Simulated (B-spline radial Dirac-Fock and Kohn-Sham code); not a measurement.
X-ray form factors of rutherfordium in several charge states

Calculated with a radial atomic solver, using Dirac-Fock densities.

Configurations: Rf [Rn] 5f14 6d2 7s2; Rf⁺ [Rn] 5f14 6d1 7s2; Rf³⁺ [Rn] 5f14 7s1. The first column is f₀ of Rf, the others are differences from it.

| s (Å⁻¹) | Rf | Δ Rf⁺ | Δ Rf³⁺ |
| --- | --- | --- | --- |
| 0 | 104.000 | -1.000 | -3.000 |
| 0.05 | 102.448 | -0.735 | -2.377 |
| 0.1 | 98.681 | -0.300 | -1.191 |
| 0.15 | 94.076 | -0.070 | -0.338 |
| 0.2 | 89.277 | +0.002 | +0.042 |
| 0.25 | 84.460 | +0.028 | +0.155 |
| 0.3 | 79.725 | +0.041 | +0.159 |
| 0.35 | 75.178 | +0.044 | +0.126 |
| 0.4 | 70.909 | +0.035 | +0.081 |
| 0.45 | 66.967 | +0.022 | +0.039 |
| 0.5 | 63.367 | +0.008 | +0.006 |
| 0.6 | 57.135 | -0.010 | -0.027 |
| 0.7 | 52.000 | -0.013 | -0.028 |
| 0.8 | 47.721 | -0.009 | -0.016 |
| 0.9 | 44.103 | -0.003 | -0.005 |
| 1 | 40.993 | +0.002 | +0.002 |
| 1.1 | 38.274 | +0.004 | +0.006 |
| 1.2 | 35.851 | +0.004 | +0.006 |
| 1.4 | 31.623 | +0.002 | +0.003 |
| 1.6 | 27.952 | -0.001 | 0.000 |
